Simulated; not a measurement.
Values are calculated unless marked as measured or tabulated.
Question: Cm2+, 94 electrons, occupied as [Rn] 5f(up 5.5, down 2.5) (fractional occupations, a model configuration). Level of theory: scalar-relativistic Kohn-Sham, r2SCAN, spin-polarised, spherical densities, finite nucleus; meta-GGA in the generalised Kohn-Sham scheme; Fermi nuclear charge, rms radius 5.8153 fm (a radial shooting solver on a logarithmic mesh with Libxc functionals). Some entries of the table are withheld. Estimate them.

| orbital | occ. | eigenvalue (hartree) | <1/r> (bohr^-1) |
|---|---|---|---|
| 1s down | 1 | -4735.240 | 132.6 |
| 1s up | 1 | -4735.240 | 132.6 |
| 2s down | 1 | -901.9000 | 31.31 |
| 2s up | 1 | -901.8999 | 31.31 |
| 2p up | 3 | -737.9840 | 25.51 |
| 2p down | 3 | -737.9840 | 25.52 |
| 3s up | 1 | -231.7623 | 11.51 |
| 3s down | 1 | -231.7442 | 11.51 |
| 3p up | 3 | -186.5713 | 9.888 |
| 3p down | 3 | -186.5523 | 9.889 |
| 3d up | 5 | -149.7282 | 9.116 |
| 3d down | 5 | -149.7137 | 9.116 |
| 4s up | 1 | -61.17951 | 5.029 |
| 4s down | 1 | -61.17119 | 5.028 |
| 4p up | 3 | -46.39373 | 4.382 |
| 4p down | 3 | -46.38860 | 4.382 |
| 4d up | 5 | -32.30418 | 3.954 |
| 4d down | 5 | -32.29769 | 3.954 |
| 4f up | 7 | -17.72571 | 3.611 |
| 4f down | 7 | -17.71108 | 3.611 |
| 5s up | 1 | -14.24213 | 2.286 |
| 5s down | 1 | -14.19134 | 2.292 |
| 5p up | 3 | -9.60721 | 1.963 |
| 5p down | 3 | -9.53579 | 1.969 |
| 5d up | 5 | -4.89712 | (1) |
| 5d down | 5 | -4.80975 | (2) |
| 6s up | 1 | -2.51262 | 0.9735 |
| 6s down | 1 | -2.44174 | 0.9638 |
| 6p up | 3 | (3) | 0.7640 |
| 6p down | 3 | (4) | 0.7532 |
| 5f up | 5.5 | -0.64463 | 1.072 |
| 5f down | 2.5 | -0.56321 | 1.055 |

Answer: 
(1) 5d up <1/r> (bohr^-1): 1.643
(2) 5d down <1/r> (bohr^-1): 1.647
(3) 6p up eigenvalue (hartree): -1.41232
(4) 6p down eigenvalue (hartree): -1.36555

Time and hardware: the calculation behind this took 0.26 s of wall time on one thread (processor not recorded).
